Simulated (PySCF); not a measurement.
Species: W(CO)6, C₆O₆W (singlet state).
Bonds: W1–C2, W1–C4, W1–C6, W1–C8, W1–C10, W1–C12, C2–O3, C4–O5, C6–O7, C8–O9, C10–O11, C12–O13.

Computed by this run: PBE0-D3(BJ)/def2-SVP geometry optimisation, gas phase, def2 core potentials past Kr (PySCF 2.14.0); density fitting, grid level 1; the optimiser is geomeTRIC in internal coordinates, started from a GFN2-xTB structure with every atom displaced at random (about 0.03 Å).

The end geometry, which sets the zero of energy:
```
atom  x, y, z in Å
W1      0.0029   -0.0042    0.0018
C2     -0.0161   -0.0150    2.0741
O3     -0.0304   -0.0209    3.2159
C4      0.0196    0.0075   -2.0703
O5      0.0295    0.0152   -3.2121
C6      2.0754    0.0020    0.0203
O7      3.2172    0.0053    0.0312
C8     -2.0692   -0.0097   -0.0178
O9     -3.2110   -0.0139   -0.0311
C10     0.0024    2.0678    0.0120
O11    -0.0001    3.2096    0.0177
C12     0.0043   -2.0770   -0.0077
O13     0.0061   -3.2187   -0.0118
```

**Question.** These geometries come from the run, each turned onto the end geometry. Order them by energy, lowest first.
A.
```
atom  x, y, z in Å
W1      0.0373   -0.0353   -0.0048
C2      0.0247   -0.0367    2.0658
O3      0.0158   -0.0390    3.2033
C4      0.0313    0.0262   -2.0832
O5     -0.0628    0.0278   -3.2243
C6      2.0868    0.0065    0.0705
O7      3.2378    0.0034    0.1121
C8     -2.0416    0.0085   -0.0674
O9     -3.1904    0.0192   -0.0425
C10    -0.0297    2.0723   -0.0050
O11    -0.0590    3.2100   -0.0097
C12     0.0248   -2.0893    0.0138
O13    -0.0442   -3.2259   -0.0065
```
B.
```
atom  x, y, z in Å
W1      0.0165   -0.0037   -0.0059
C2     -0.0045   -0.0208    2.0640
O3     -0.0178   -0.0186    3.2070
C4      0.0091    0.0098   -2.0753
O5     -0.0278    0.0218   -3.2154
C6      2.0898   -0.0011    0.0490
O7      3.2289    0.0083    0.0740
C8     -2.0532   -0.0127   -0.0383
O9     -3.1925   -0.0039   -0.0405
C10    -0.0017    2.0589    0.0049
O11    -0.0171    3.2005    0.0154
C12     0.0141   -2.0737   -0.0079
O13    -0.0133   -3.2169   -0.0087
```
C.
```
atom  x, y, z in Å
W1      0.0618   -0.0771    0.0123
C2     -0.0290   -0.0172    2.0035
O3     -0.0814   -0.0123    3.1209
C4      0.1112    0.0109   -2.0211
O5      0.0102   -0.0113   -3.1789
C6      1.9993    0.0244    0.0005
O7      3.1765    0.0098    0.0110
C8     -1.9636    0.0057   -0.0246
O9     -3.1521   -0.0010    0.0434
C10    -0.0192    2.0026    0.0335
O11    -0.0462    3.1378    0.0327
C12     0.0297   -2.0077    0.0183
O13    -0.0664   -3.1167   -0.0291
```
D.
```
atom  x, y, z in Å
W1      0.0301   -0.0159   -0.0011
C2     -0.0809   -0.0010    2.0691
O3     -0.1352    0.0162    3.2105
C4      0.0625   -0.0049   -2.0733
O5      0.0267   -0.0024   -3.2128
C6      2.1014    0.0214   -0.0250
O7      3.2412    0.0417   -0.0373
C8     -2.0444   -0.0249    0.0007
O9     -3.1809   -0.0190    0.0305
C10     0.0215    2.0541    0.0378
O11     0.0125    3.1941    0.0588
C12     0.0126   -2.0843   -0.0110
O13    -0.0366   -3.2273   -0.0247
```

**Answer.** B (0.007 eV), D (0.023 eV), A (0.066 eV), C (0.969 eV).

In the order of the answer:

```csv
step,E above end (eV),largest force (eV/Å),rms force component (eV/Å),rms distance from end (Å),rms bond change (Å),bond most changed (Å)
3,0.007,0.32,0.127,0.027,0.003,W1–C10 -0.009
2,0.023,0.62,0.191,0.056,0.002,C8–O9 -0.005
1,0.066,1.34,0.458,0.056,0.014,W1–C10 +0.037
0,0.969,6.37,2.189,0.089,0.066,W1–C12 -0.142
```

The cost below is that of the whole optimisation. Time: 3.6 min wall; peak memory 0.95 GiB. Hardware: Arm Neoverse V2, one thread, shared host with 32 logical CPUs at a one-minute load of 13.
